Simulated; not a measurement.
The structure below was handed to an optimiser as a first guess. H9NSi3 (intended: SMILES N[SiH2][SiH2][SiH3]), force-field geometry of the drawing.

```xyz
13

N      2.7183     0.3924     0.1956
Si     1.0770     0.5737    -0.4918
Si    -0.3490    -0.7187     0.6384
Si    -2.3923    -0.4768    -0.2265
H      3.3386     1.0459    -0.3323
H      2.6741     0.7461     1.1773
H      0.6506     1.9770    -0.3869
H      1.0874     0.1670    -1.9047
H      0.0692    -2.1239     0.5286
H     -0.3616    -0.3146     2.0520
H     -3.3404    -1.3242     0.5117
H     -2.8011     0.9315    -0.1198
H     -2.3709    -0.8754    -1.6416
```
Charge 0, spin multiplicity 1.

Level of theory: PBE0/def2-TZVP, restricted.

After 17 energy evaluations the energy has fallen by 7.76 kcal/mol and the intended bonds are there. The end point (C1): minimum.

Final geometry:
Bond lengths (Å): N1–Si2 1.724, N1–H5 1.008, N1–H6 1.007, Si2–Si3 2.343, Si2–H7 1.498, Si2–H8 1.488, Si3–Si4 2.342, Si3–H9 1.490, Si3–H10 1.493, Si4–H11 1.488, Si4–H12 1.488, Si4–H13 1.488; angles (°): Si2–N1–H5 119.6, Si2–N1–H6 119.8, H5–N1–H6 110.7, N1–Si2–Si3 109.7, N1–Si2–H7 115.5, N1–Si2–H8 107.4, Si3–Si2–H7 107.5, Si3–Si2–H8 110.2, H7–Si2–H8 106.4, Si2–Si3–Si4 111.3, Si2–Si3–H9 110.6, Si2–Si3–H10 109.4, Si4–Si3–H9 109.4, Si4–Si3–H10 108.4, H9–Si3–H10 107.6, Si3–Si4–H11 110.9, Si3–Si4–H12 110.2, Si3–Si4–H13 110.3, H11–Si4–H12 108.5, H11–Si4–H13 108.4, H12–Si4–H13 108.4.

Bonds are judged by distance (1.2 times the sum of covalent radii, 1.32 for bridging hydrogen, 1.5 where pieces are held stiffly; atoms across a flat four-ring of two O, N, S or halogen bridges, and doubly bridged s-block atoms, are not joined).
